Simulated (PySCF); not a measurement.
**First hyperpolarisability: `C(C)=C=C(C)SC`, C6H10S**

Cartesian coordinates in Å; atom numbers follow the order of the lines, from 1:
```xyz
17

C     2.783    0.798    0.527
C     1.776    0.177   -0.395
C     0.629   -0.343   -0.024
C    -0.516   -0.856    0.366
C    -0.700   -2.297    0.756
S    -2.018    0.085    0.482
C    -1.461    1.719   -0.018
H     3.758    0.290    0.445
H     2.453    0.751    1.574
H     2.954    1.856    0.264
H     2.036    0.159   -1.464
H     0.247   -2.845    0.668
H    -1.449   -2.781    0.109
H    -1.060   -2.374    1.794
H    -1.064    1.705   -1.043
H    -0.688    2.099    0.666
H    -2.342    2.375    0.025
```

The calculation used quadratic response CAM-B3LYP/aug-cc-pVDZ first hyperpolarisability, Taylor convention, gas phase (PySCF). Geometry: PBE0-D3(BJ)/def2-SVP.

Q: Give β for the processes computed.

A: In 10⁻³⁰ esu, Taylor convention; the vector part is βᵢ = ⅓ Σⱼ (βᵢⱼⱼ + βⱼᵢⱼ + βⱼⱼᵢ); β∥ is 3/5 of the vector part along the dipole, the dipole points from − to +:
| process | λ (nm) | β vector norm | β∥ | β HRS | depolarisation ratio |
| --- | --- | --- | --- | --- | --- |
| static β(0;0,0) | ∞ | 0.66 | 0.13 | 0.43 | 2.30 |
| second harmonic β(−2ω;ω,ω) | 1907 | 0.72 | 0.11 | 0.46 | 2.31 |
| Pockels β(−ω;ω,0) | 1907 | 0.68 | 0.13 | – | – |
| second harmonic β(−2ω;ω,ω) | 1064 | 0.88 | 0.05 | 0.56 | 2.35 |
| Pockels β(−ω;ω,0) | 1064 | 0.72 | 0.11 | – | – |

Q: Which lowest excitations, dipole and polarisabilities go with it?

A: S1 4.60 eV (f = 0.000); S2 5.18 eV (f = 0.015); S3 5.49 eV (f = 0.006); dipole 1.48 D; isotropic α 102.8 au static, 103.2 au at 1907 nm, 104.0 au at 1064 nm, 104.4 au at 953.5 nm, 108.3 au at 532 nm.

Cost: the PySCF run behind this (17 atoms in its input) took 44 s of wall time on one thread of Arm Neoverse V2, with a peak memory of 1.1 GiB. The host was shared with other jobs, which can slow a run.
